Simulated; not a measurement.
Results of a calculation; reference values are marked as such.
Species: neutral iron. Configuration: [Ar] 3d6 4s1.75 4p0.25 (fractional occupations, a model configuration).

Code: a radial shooting solver on a logarithmic mesh with Libxc functionals. Model: scalar-relativistic Kohn-Sham, XLYP, spin-polarised, spherical densities, point nucleus; open shells are filled with parallel spins first.

Energy parts (hartree):
total: -1273.11173
kinetic: 1288.43340
electron-nucleus: -3043.56523
Hartree: 538.28621
exchange-correlation: -56.26611

Orbitals (lengths in bohr, moments of r in powers of bohr):
orbital  occ.  eigenvalue (hartree)     <r^2>
1s up       1             -257.3300  0.004594
1s down     1             -257.3296  0.004594
2s up       1             -30.15471   0.08427
2s down     1             -30.08754   0.08402
2p up       3             -25.69627   0.06829
2p down     3             -25.64494   0.06802
3s up       1              -3.51722    0.7570
3s down     1              -3.36091    0.7642
3p up       3              -2.26986    0.8646
3p down     3              -2.11805    0.8795
3d up       5              -0.33611     1.650
3d down     1              -0.20504     2.044
4s up       1              -0.21613     9.819
4s down  0.75              -0.18321     11.10
4p up    0.25              -0.06145     22.92
4p down     0              -0.04706     28.15

The highest occupied level is 4p up at -1.672 eV. Spin moment in Bohr magnetons: 4.5. Summed over all electrons, <r^2> = 41.50 bohr^2, which gives a Langevin (diamagnetic) susceptibility term of -32.9 x 10^-6 cm^3/mol. The density falls to 0.001 e/bohr^3 at r = 4.50 bohr.

Run time: the calculation behind this needed 0.17 s on one thread (processor not recorded).
